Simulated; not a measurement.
`C[SiH2]CF` → `C[SiH3]` + `[CH]F`  (formal loss of a carbene)

Program: an electronic-structure code. Geometries: PBE0-D4/def2-TZVP. ΔE: electronic, gas phase. CCSD(T)/CBS is the MP2 limit (def2-TZVPP, def2-QZVPP) plus CCSD(T) − MP2 in def2-TZVPP, frozen cores. This one scheme is used for every species. Functionals use def2-TZVPP. HSE06 is defined as in plane-wave codes. Each species was taken in one conformer, which may not be the lowest.

**Question.** Is it downhill or uphill in electronic energy at CCSD(T)/CBS, and by how much? (An estimate is asked.)

**Answer.** The program gave: Uphill: ΔE = +379.9 kJ/mol.

**Question.** What do these levels give: revPBE-D4, r2SCANh, HSE06, MP2/def2-SVP, SCS-MP2/def2-TZVPP, HF/CBS(def2)? (Estimate.)

**Answer.** The calculation gave: revPBE-D4 384.7, r2SCANh 401.1, HSE06 398.3, MP2/def2-SVP 390.2, SCS-MP2/def2-TZVPP 380.5, HF/CBS(def2) 330.4 kJ/mol.

Largest T1 diagnostic among the species: 0.018.

From r2SCAN to r2SCAN0 (25 % exact exchange), in def2-TZVPP and without D4, ΔE moves by +3.6 kJ/mol. In def2-TZVPP, CCSD(T) changes the Hartree–Fock value by +40.7 kJ/mol (the triples alone add +2.5 kJ/mol) and MP2 changes it by +68.3 kJ/mol. The D4 term adds +10.2 kJ/mol with B3LYP and +5.5 kJ/mol with PBE0; it sums over pairs of atoms, weighted by their polarisabilities, and B3LYP, whose exchange is more repulsive, gets the larger term.

B3LYP here is the variant with VWN-RPA as its local correlation; programs differ in this.

Wall-clock times of runs on species here (3 to 11 atoms): CCSD(T)/def2-SVP single point (3 runs), 0.35 to 5 s each on 2 to 4 threads; PBE-D4/def2-TZVPP single point (3 runs), 0.75 to 3.5 s each on 2 to 4 threads; PBE0-D4/def2-TZVP relaxation (3 runs), 2.9 to 26 s each on 2 to 4 threads; MP2/def2-QZVPP single point, 37 s on 2 threads. They ran on Arm Neoverse V1 or Arm Neoverse V2 (where recorded). Some hosts were shared, so the times are rough. The program was a development build.
